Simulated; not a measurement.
# Nudged elastic band run: BBrClH2O, charge +1

Input file:

```yaml
crystal:
  periodic: [false, false, false]
  atoms:
    - { symbol: O, position_ang: [-0.312387, 0.715644, 0.229848] }
    - { symbol: B, position_ang: [0.280541, -0.595394, -0.156057] }
    - { symbol: Cl, position_ang: [1.356663, -1.234142, 1.000761] }
    - { symbol: Br, position_ang: [-0.280064, -1.243637, -1.806428] }
    - { symbol: H, position_ang: [-0.947519, 1.19404, -0.344754] }
    - { symbol: H, position_ang: [-0.097234, 1.163479, 1.076629] }
total_charge: 1
basis:
  gaussian: { orbitals: def2-SVP }
hamiltonian:
  xc: b3lyp
  dispersion: d4
neb:
  order_check: false
  images: 9
  f_tol: 0.05
  max_iterations: 33
  initial_path: idpp
  final_atoms:
    - { symbol: O, position_ang: [-0.31259034, 0.71542458, 0.22996051] }
    - { symbol: B, position_ang: [0.28046276, -0.59547039, -0.15632761] }
    - { symbol: Cl, position_ang: [1.35668608, -1.23412841, 1.00049117] }
    - { symbol: Br, position_ang: [-0.28004025, -1.24391741, -1.80646337] }
    - { symbol: H, position_ang: [-0.09684623, 1.16343356, 1.07644141] }
    - { symbol: H, position_ang: [-0.94767202, 1.19464807, -0.3441031] }
```

Launched with:

```bash
$ dft run input.yaml --threads 1 --pin off --max-ram 2048MiB --backend cpu --events-out ev --progress --plain --runs-dir out
```

Output, in part (warnings, iteration lines, the closing report on the highest movable image, with atoms numbered from 0):

```
NEB end point (image 0): max|allowed force component| = 7.572e-3 eV/Å (the criterion of neb.relax_end_points is 1.000e-2)
NEB end point (image 10): max|allowed force component| = 5.477e-3 eV/Å (the criterion of neb.relax_end_points is 1.000e-2)
NEB iter   1: max|band force component| = 1.065e0 eV/Å  barrier→ = 0.4339 eV  barrier← = 0.4339 eV  Δτ_max = 0.1026 Å  (284 SCF iters)
NEB iter   2: max|band force component| = 8.253e-1 eV/Å  barrier→ = 0.4258 eV  barrier← = 0.4258 eV  Δτ_max = 0.0580 Å  (262 SCF iters)
NEB iter   3: max|band force component| = 4.745e-1 eV/Å  barrier→ = 0.3913 eV  barrier← = 0.3913 eV  CI = image 5  Δτ_max = 0.0187 Å  (265 SCF iters)
NEB iter   4: max|band force component| = 2.432e-1 eV/Å  barrier→ = 0.3838 eV  barrier← = 0.3838 eV  CI = image 5  Δτ_max = 0.0180 Å  (264 SCF iters)
NEB iter   5: max|band force component| = 6.966e-2 eV/Å  barrier→ = 0.3797 eV  barrier← = 0.3797 eV  CI = image 5  Δτ_max = 0.0128 Å  (280 SCF iters)
NEB iter   6: max|band force component| = 2.653e-2 eV/Å  barrier→ = 0.3786 eV  barrier← = 0.3786 eV  CI = image 5  Δτ_max = 0.0000 Å  (508 SCF iters)
Total energy: -85306.10402752 eV, -3134.9415004573 hartree
Atom 0 at    -0.280761     0.753718     0.243305 Å, force     0.006612     0.000832     0.009361 eV/Å
Atom 1 at     0.273353    -0.623265    -0.179000 Å, force     0.008277     0.009336     0.010090 eV/Å
Atom 2 at     1.821248    -0.968713     0.431330 Å, force    -0.011455     0.003179    -0.003010 eV/Å
Atom 3 at    -0.843616    -1.627778    -1.262555 Å, force    -0.004625    -0.001145    -0.001894 eV/Å
Atom 4 at    -0.147631     1.570343    -0.278956 Å, force     0.003900     0.004497    -0.016464 eV/Å
Atom 5 at    -0.822594     0.895685     1.045875 Å, force    -0.002709    -0.016699     0.001916 eV/Å
Dipole moment:    -0.205072     1.360405     0.591721 e Å
```

It converged. A vibrational analysis at the climbing image gives 2 clearly imaginary modes (384i, 368i cm⁻¹): a point of higher order, so a lower path passes nearby. Limits of this set-up: the dipole of an ion depends on the origin.

Final band (atoms are numbered from 1 in the order of the input):

```csv
image,path coordinate (Å),energy (kcal/mol),dihedral H5–O1–B2–Br4 (°)
0,0.00,0.0,0
1,0.32,0.9,-17
2,0.65,3.1,-35
3,0.97,5.8,-54
4,1.30,7.9,-72
5,1.62,8.7,-89
6,1.95,7.9,-107
7,2.27,5.8,-125
8,2.60,3.1,-143
9,2.92,0.9,-161
10,3.25,0.0,-180
```

The run took 6 min on 1 thread of Arm Neoverse N1, with other jobs on the host, peak memory 0.2 GiB.
